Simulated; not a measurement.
Geometry optimisation, RKS PBE-D4/def2-SVP.

The input (input.yaml):

```yaml
crystal:
  periodic: [false, false, false]
  atoms:
    - { symbol: B, position_ang: [0.0, 0.0, 0.0] }
    - { symbol: F, position_ang: [0.0, 0.0, 1.67] }
    - { symbol: F, position_ang: [1.1431, 0.0, -0.66] }
    - { symbol: O, position_ang: [-1.2211, 0.0, -0.705] }
    - { symbol: H, position_ang: [-1.7308, -0.8467, -0.4965] }
    - { symbol: O, position_ang: [0.0766, 1.621, 0.5392] }
    - { symbol: Al, position_ang: [0.7098, 2.1426, 2.1189] }
    - { symbol: H, position_ang: [1.2046, 1.0815, 3.1499] }
    - { symbol: H, position_ang: [0.7698, 3.6608, 2.4724] }
    - { symbol: H, position_ang: [0.0485, 1.0264, 1.5024] }
basis:
  gaussian: { orbitals: def2-SVP }
hamiltonian:
  xc: pbe
  dispersion: d4
relax:
  f_tol: 0.15
  max_steps: 25
  restrain:
    - { distance: [0, 5], at: 1.41, k: 30.0 }
    - { distance: [9, 1], at: 0.92, k: 30.0 }
    - { distance: [0, 1], at: 2.52, k: 30.0 }
    - { distance: [9, 5], at: 2.21, k: 30.0 }
```

Run as:

```bash
$ dft run input.yaml --threads 4 --pin off --max-ram 5120MiB --backend cpu --events-out ev --progress --plain --runs-dir out
```

Where does it end, and by what steps?

The run ended unconverged. The restraints hold the end off the free minimum; the threshold counts their pulls, which the force column leaves out. Restrained pairs: B1–O6 (1.71 → 1.36 Å), F2–H10 (1.04 → 0.97 Å), B1–F2 (1.67 → 2.55 Å), O6–H10 (1.13 → 2.23 Å). After 24 steps the energy has fallen by 5.958 eV (the restraints' own energy left out); H10 moved furthest, 1.17 Å. The start is strongly strained (largest force component 9 eV/Å), so its close contacts needn't be bonds.

| step | energy less start (eV) | largest force component (eV/Å) | accepted |
| --- | --- | --- | --- |
| 0 | 0.0000 | 9.388 | yes |
| 1 | -1.4702 | 4.916 | yes |
| 2 | -2.3391 | 4.226 | yes |
| 3 | -3.0659 | 3.200 | yes |
| 4 | -3.9553 | 2.546 | yes |
| 5 | -4.4761 | 2.730 | yes |
| 6 | -4.7672 | 1.570 | yes |
| 7 | -4.9508 | 1.963 | yes |
| 8 | -5.1577 | 0.913 | yes |
| 9 | -5.2413 | 0.871 | yes |
| 10 | -5.2729 | 0.969 | yes |
| 11 | -5.2865 | 0.926 | yes |
| 12 | -5.2997 | 1.097 | yes |
| 13 | -5.3007 | 1.089 | yes |
| 14 | -5.3271 | 1.053 | no |
| 15 | -5.3109 | 0.933 | yes |
| 16 | -5.3236 | 1.077 | yes |
| 17 | -5.3417 | 1.023 | yes |
| 18 | -5.3632 | 1.259 | yes |
| 19 | -5.4035 | 1.247 | yes |
| 20 | -5.5073 | 1.349 | yes |
| 21 | -5.6208 | 1.460 | yes |
| 22 | -5.8150 | 1.469 | yes |
| 23 | -5.9103 | 2.004 | yes |
| 24 | -5.9581 | 2.507 | yes |

```xyz
10
Properties=species:S:1:pos:R:3
B 0.223 0.519 -0.248
F -0.488 0.486 2.205
F 1.067 -0.282 -0.927
O -1.094 0.051 -0.065
H -1.241 -0.840 -0.421
O 0.563 1.706 0.318
Al 0.776 2.001 2.066
H 2.112 1.398 2.703
H -0.016 3.274 2.621
H -0.903 0.371 1.341
```

Time of the run: 24 s on 4 threads of Arm Neoverse V2, with other jobs on the host, peak memory 0.16 GiB.
